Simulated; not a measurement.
CH7BOSi, SMILES `BOC[SiH3]`. Charge 0, multiplicity 1.

Z-matrix (Å, degrees):
```
C
O 1 1.424
Si 1 1.893 2 110.3
H 1 1.094 2 107.9 3 120.2
H 1 1.097 2 110.5 3 -122.4
B 2 1.340 1 122.3 3 113.9
H 3 1.484 1 110.2 2 58.9
H 3 1.486 1 109.3 2 -61.6
H 3 1.488 1 108.5 2 178.9
H 6 1.196 2 116.8 1 -179.0
H 6 1.203 2 120.2 1 1.1
```

Question: What are the harmonic wavenumbers in cm⁻¹ at PBE0-D4/def2-TZVP (finite differences of forces, unscaled)? (Best estimate.)

Answer: the program gave: 68, 145, 216, 381, 443, 504, 576, 754, 865, 913, 937, 940, 961, 1032, 1038, 1212, 1259, 1298, 1412, 1467, 2223, 2234, 2243, 2542, 2653, 3033, 3093.

Question: Is this a minimum?

Answer: Yes, all 27 modes are real.

Question: Give the ideal-gas thermochemistry at 298.15 K and 1 bar (rigid rotor, harmonic oscillator; point group C1, symmetry number 1).

Answer: Zero-point energy 206.0 kJ/mol; H(298) − E = 225.0 kJ/mol; entropy 323.2 J/(mol·K), of which translation 162.5, rotation 105.8, vibration 54.9; G(298) − E = 128.6 kJ/mol. Modes under 100 cm⁻¹ are hindered rotations or soft bends, so the harmonic entropy is rough.

Question: And at 400, 500, 600, 800 and 1000 K?

Answer: 
```csv
T (K),H − E (kJ/mol),S (J/mol/K),G − E (kJ/mol)
400,236.1,355.2,94.1
500,249.2,384.3,57.1
600,264.1,411.4,17.3
800,298.1,460.1,-70.0
1000,336.3,502.7,-166.4
```

Wall times of runs on this molecule (11 atoms): PBE0-D4/def2-TZVP relaxation, 38 s; PBE0-D4/def2-TZVP vibrational analysis, 2.8 min. They ran on 2 threads of Arm Neoverse V1. The hosts were shared with other jobs. The program was a development build.
